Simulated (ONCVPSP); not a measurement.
What one change does to a pseudopotential (Cm, ONCV)

Cm (Z = 96), optimised norm-conserving Vanderbilt (ONCV), made with ONCVPSP 4.0.1 (PBEsol, scalar-relativistic). Core [Xe] 4f14 5d10, reference 5f7 6s2 6p6 6d1 7s1 (charge +1). Waves: 6s+7s: rc 1.90 bohr, ncon 4, nbas 7, qcut 5.4 1/bohr, 2 projectors; 6p: rc 2.15 bohr, ncon 4, nbas 8, qcut 6.1 1/bohr, 3 projectors, debl 1 Ha; 6d: rc 2.95 bohr, ncon 4, nbas 9, qcut 6.3 1/bohr, 3 projectors, debl 2.9 Ha; 5f: rc 1.75 bohr, ncon 5, nbas 10, qcut 8.5 1/bohr, 2 projectors, debl 1 Ha. Local part: polynomial inside 1.35 bohr (lpopt 5, dvloc0 -1 Ha). Core correction: Teter function, fcfact 5.75, rcfact 1.2.

In the p channel the program set the typed energies aside and used -1.192, 0.250, 1.250 Ha.

All-electron outer shells of the reference configuration (PBEsol, scalar-relativistic, ld1.x):

| shell | level (eV) | outermost node (bohr) | outermost maximum (bohr) |
| --- | --- | --- | --- |
| 5d | -127.42 | 0.40 | 0.73 |
| 6s | -62.57 | 0.72 | 1.23 |
| 6p | -32.42 | 0.82 | 1.49 |
| 5f | -13.24 | 0.40 | 0.91 |
| 7s | -9.92 | 1.60 | 3.11 |
| 6d | -7.87 | 0.98 | 2.19 |

Change: d: debl 4.95.

Cutoffs: the cutoffs (Ha) at which the residual kinetic energy of the hardest occupied pseudo-wave falls to 1 and 0.1 mHa per electron; they do not see the model core or the augmentation charge, which bear on the density cutoff. Errors are all-electron minus pseudo energies relative to the spin-unpolarised reference configuration.

Question: What does the change do?

Answer: The potential gets neither clearly harder nor softer (36 Ha and 120 Ha → 36 Ha and 120 Ha); both files keep a bound ghost (s); the errors of the 4 common tests hardly move; the range in which the d phases agree narrows (upper end at the end of the scan → 1.1).

```csv
quantity,base,changed
"cutoff, loose",36 Ha,36 Ha
"cutoff, tight",120 Ha,120 Ha
bound ghosts,s,s
GHOST(+) flags under 300 eV,p at 154.7 eV,p at 154.7 eV
"error for 5f7 6s2 6p6 6d1 7s2, meV [ΔE -7.18 eV]",+3.8,+3.9
"error for 5f7 6s2 6p6 6d1 7s0, meV [ΔE 12.81 eV]",-7.3,-7.2
"error for 5f7 6s2 6p6 6d0 7s0, meV [ΔE 31.51 eV]",-18,-18
"error for 5f7 6s2 6p6 6d0 7s2 7p1, meV [ΔE -5.78 eV]",-2.4,-2.3
s: phases at 1.92 bohr within 0.05 rad from the reference energy up to (Ha; the scan ends near 5),to the end of the scan,to the end of the scan
p: phases at 2.18 bohr within 0.05 rad from the reference energy up to (Ha; the scan ends near 5),to the end of the scan,to the end of the scan
d: phases at 3.00 bohr within 0.05 rad from the reference energy up to (Ha; the scan ends near 5),to the end of the scan,1.1
f: phases at 1.78 bohr within 0.05 rad from the reference energy up to (Ha; the scan ends near 5),to the end of the scan,to the end of the scan
"rms error of d²Exc/dni dnj with the model core, mHa",1.78,1.78
```

 A true bound ghost makes a file unfit for plane-wave use even where its test errors are small: the radial tests pick states by their node count and pass the ghost by.

Timing: of two timed runs behind this, the shorter took 7.5 s of wall time and the longer 8.3 s, on one thread (processor not recorded).
